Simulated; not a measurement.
Isolated molecules relaxed with PBE0-D4/def2-TZVP; ΔE leaves out vibrations. CBS: MP2 limit from def2 TZ/QZ plus the TZ coupled-cluster correction, frozen cores. This one scheme is used for every species. DFT in def2-TZVPP. B3LYP here is the variant with VWN-RPA as its local correlation; programs differ in this. Each species was taken in one conformer, which may not be the lowest.

`COBC=O` + `CB(O)S` → `CBC=O` + `COB(O)S`  (redistribution)

(1) Is it downhill or uphill in electronic energy at CCSD(T)/CBS, and by how much? (Best estimate.)

(2) What do these levels give: PBE0-D4, B3LYP, HF/def2-TZVPP, CCSD/def2-TZVPP, CCSD(T)/def2-TZVPP, HF/CBS(def2)? (Best estimate.)

Largest T1 diagnostic among the species: 0.016.

## Answers

(1) Computed: Uphill: ΔE = +25.5 kJ/mol.

(2) The program gave: PBE0-D4 21.5, B3LYP 25.1, HF/def2-TZVPP 18.8, CCSD/def2-TZVPP 25.1, CCSD(T)/def2-TZVPP 26.4, HF/CBS(def2) 19.1 kJ/mol.

In def2-TZVPP, CCSD(T) changes the Hartree–Fock value by +7.6 kJ/mol (the triples alone add +1.3 kJ/mol) and MP2 changes it by +6.1 kJ/mol.

Wall-clock times of runs on species here (9 to 10 atoms): PBE0-D4/def2-TZVPP single point (4 runs), 1.9 to 7 s each; PBE0-D4/def2-TZVP vibrational analysis (3 runs), 87 s to 5.1 min each. They ran on 2 threads of various AMD EPYC and Arm Neoverse processors (where recorded). Some hosts were shared, and the program was a development build.
